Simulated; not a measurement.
Task: These are the eigenvalues of the occupied orbitals of an atom or ion with whole-number occupations (eV). Calculated with a radial shooting solver on a logarithmic mesh with Libxc functionals: scalar-relativistic Kohn-Sham, BLYP, spin-polarised, spherical densities, finite nucleus; Fermi nuclear charge, rms radius of each element as measured or else 0.836 A^(1/3) + 0.57 fm.

| orbital | eigenvalue |
|---|---|
| 1s up | -187750.2 |
| 1s down | -187750.0 |
| 2s up | -38246.64 |
| 2s down | -38246.51 |
| 2p up | -28991.80 |
| 2p down | -28991.62 |
| 3s up | -10403.23 |
| 3s down | -10402.83 |
| 3p up | -7930.649 |
| 3p down | -7930.213 |
| 3d up | -6398.522 |
| 3d down | -6398.146 |
| 4s up | -3128.840 |
| 4s down | -3128.467 |
| 4p up | -2328.163 |
| 4p down | -2327.824 |
| 4d up | -1744.972 |
| 4d down | -1744.601 |
| 4f up | -1199.520 |
| 4f down | -1199.061 |
| 5s up | -982.4404 |
| 5s down | -981.3287 |
| 5p up | -715.6140 |
| 5p down | -714.3698 |
| 5d up | -503.0081 |
| 5d down | -501.5963 |
| 6s up | -361.9733 |
| 6s down | -359.3553 |
| 5f up | -306.4036 |
| 5f down | -304.6287 |
| 6p up | -281.7660 |
| 6p down | -278.8707 |

Which element is it, and in what charge state? The configuration may be excited. Open shells, if any, are filled with parallel spins first.

Result: Z = 111, roentgenium, charge +14: Rg14+ in [Hg] 5f13 6p4. The list shows which subshells hold electrons but not how many an open one holds; the 1s level, -6899.7 hartree, gives Z - s = 117.5 by -(Z - s)^2/2, which with screening and relativity narrows Z to a few neighbours, and the depths of the outer levels then fix element, charge and occupations together.

Timing: the calculation behind this took 0.26 s (wall time) on one thread (processor not recorded).
